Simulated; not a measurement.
Question: Th XL, configuration [Kr] 4d10 4f5 (the NIST ground configuration). Calculated with a radial shooting solver on a logarithmic mesh with Libxc functionals: scalar-relativistic Kohn-Sham, BLYP, spin-unpolarised, spherical densities, finite nucleus; Fermi nuclear charge, rms radius 5.7848 fm. Some entries of the table are withheld. Estimate them.

orbital,occ.,eigenvalue (Ry),<r> (bohr)
1s,2,-8192.116,(1)
2s,2,-1611.139,0.05923
2p,6,-1367.677,0.05486
3s,2,-486.8741,0.1522
3p,6,-418.6792,0.1557
3d,10,(2),0.1413
4s,2,-196.8008,0.3185
4p,6,-173.1601,0.3368
4d,10,(3),0.3405
4f,5,-125.7736,0.3201

Answer: 
(1) 1s <r> (bohr): 0.01410
(2) 3d eigenvalue (Ry): -357.8129
(3) 4d eigenvalue (Ry): -149.4440

Run time: the run behind this needed 0.09 s of wall time on one thread (processor not recorded).
